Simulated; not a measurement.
Species: Bk. Configuration: [Xe] 4f14 5d10 5f9 6s1 6p6 7s2 7p1 (not the ground configuration). Calculated with a radial shooting solver on a logarithmic mesh with Libxc functionals: scalar-relativistic Kohn-Sham, LDA (Slater exchange, Perdew-Wang correlation), spin-unpolarised, spherical densities, finite nucleus; Fermi nuclear charge, rms radius 5.82 fm (estimated from 0.836 A^(1/3) + 0.57 fm).

X-ray form factor f0, the Fourier transform of the density (f0(0) = 97):

sin(theta)/lambda (1/angstrom)  f0 (electrons)
0.05                                    95.152
0.1                                     91.168
0.15                                    86.681
0.2                                     82.083
0.25                                    77.497
0.3                                     73.064
0.4                                     65.087
0.5                                     58.461
0.6                                     52.954
0.8                                     44.280
1                                       37.783
1.25                                    31.566
1.5                                     26.555
2                                       19.188

Cost: the calculation behind this took 0.21 s of wall time on one thread (processor not recorded).
